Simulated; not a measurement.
Reactions of C2H7NSi (`CC(=N)[SiH3]`).

Calculated with an electronic-structure code (gas phase, PBE0-D4/def2-TZVP geometries, no zero-point term in ΔE). CCSD(T)/CBS adds triple-zeta CCSD(T) − MP2 to the extrapolated MP2 energy (def2 sets, frozen cores). This one scheme is used for every species. DFT in def2-TZVPP. For Ge, Se outer-core shells are correlated without core-valence functions, which leaves a few kJ/mol of doubt a bond. Scalar relativity is left out up to krypton. Each species was taken in one conformer, which may not be the lowest.

```tsv
reaction	CCSD(T)/CBS(def2) (kJ/mol)
`CC(=N)[SiH3]` → `C=C[SiH2]N`	-95
`CC(=N)[SiH3]` + `C=N[SiH2]N` → `C=N[SiH2]N[SiH3]` + `CC=N`	-67
`CC(=N)[SiH3]` → `C[SiH2]C=N`	?
`CC(=N)[SiH3]` → `CC=N` + `[SiH2]`	?
`CC(=N)[SiH3]` + `[CH]1=[CH][GeH2]1` → `[SiH3][C]1=[CH][GeH2]1` + `CC=N`	-37
`CC(=N)[SiH3]` + `C=NC=N` → `N=C[SiH3]` + `C=NC(C)=N`	4
`CC(=N)[SiH3]` + `ClB[SeH]` → `C[Se]BCl` + `N=C[SiH3]`	25
`CC(=N)[SiH3]` + `CC(O)O` → `CC(O)O[SiH3]` + `CC=N`	-89
`CC(=N)[SiH3]` + `C=N` → `C=NC(C)=N` + SiH₄	-3
`CC(=N)[SiH3]` → `CN(C)[SiH]`	?
```

**Question.** Fill in the missing values. (Estimate.)

**Answer.** The calculation gave: `CC(=N)[SiH3]` → `C[SiH2]C=N`: -19.7 kJ/mol; `CC(=N)[SiH3]` → `CC=N` + `[SiH2]`: +223.8 kJ/mol; `CC(=N)[SiH3]` → `CN(C)[SiH]`: +13.0 kJ/mol.

Largest T1 diagnostic: 0.015, for `CN(C)[SiH]`.

Wall times of runs on species here (3 to 13 atoms): PBE0-D4/def2-TZVPP single point (19 runs), 0.25 to 6.5 s each; PBE0-D4/def2-TZVP vibrational analysis (16 runs), 0.9 s to 5.3 min each. They ran on 2 to 4 threads of various Arm Neoverse and Intel Xeon processors (where recorded). Some hosts were shared with other jobs. The program was a development build.
